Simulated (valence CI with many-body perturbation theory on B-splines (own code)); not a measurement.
**Cf26+: key properties**

Computed by configuration interaction combined with many-body perturbation theory (CI+MBPT): four valence electrons over a frozen Dirac-Fock core [Xe] 4f14, a basis of 7 s, 7 p, 8 d, 6 f, 4 g, 1 h functions for each j, with the one-electron correlation potential Σ1 (screened to all orders), the two-electron term Σ2, the three-electron term Σ3, Breit, model QED; selected single and double excitations, second order for the rest, scaled by the run's own slope (own B-spline code, finite nucleus).

The last digits are not significant, and no measured levels were compared; by estimate large intervals hold to a few tenths of a per cent, small ones and those within an open d or f shell to about a per cent. Excitations out of the core, of the other parity, are not computed and may begin above about 93 eV (a cautious bound); beyond it only levels of the ground parity were kept, without lifetimes.

Levels are named by their leading jj configuration (3d3/2^4 stands for four electrons in 3d with j = 3/2), which in mixed levels can hold well under half, so a name can repeat and another be missing.

Rates and lifetimes use the calculated energies. Strong lines usually hold to 10 to 20 %, long lifetimes can be off by a factor of two.

Task: What is the ground level?

Result: (5d3/2^4) J=0, composition 60 % 5d4 3P + 27 % 5d4 5D + 14 % 5d4 1S.

Task: Name the longest-lived excited levels whose lifetime is computed, and their main decay.

Result: (5d3/2^3 5d5/2) J=3 at 149140 cm⁻¹ lives 86.7 ms, mostly by M1 to (5d3/2^3 5d5/2) J=4. The lifetime of (5d3/2^3 5d5/2) J=4 is too uncertain to give, and may be longer.

Task: How well does LS coupling describe the low levels?

Result: Among the lowest 20 levels the leading LS term, summed over configurations, holds 48 % on average. For single configurations the figures are 48 % in LS and 96 % in jj coupling. Terms mix most in the J = 4 level at 139340 cm⁻¹, where the leading one holds 28 %.

Task: What is the ionisation energy?

Result: 746.28 eV; NIST lists 744 ± 4 eV (theoretical).

Time and hardware: the run behind this took 3.9 min of wall time on one thread of Intel Xeon at 2.3 GHz. The host was shared, so the time is rough.
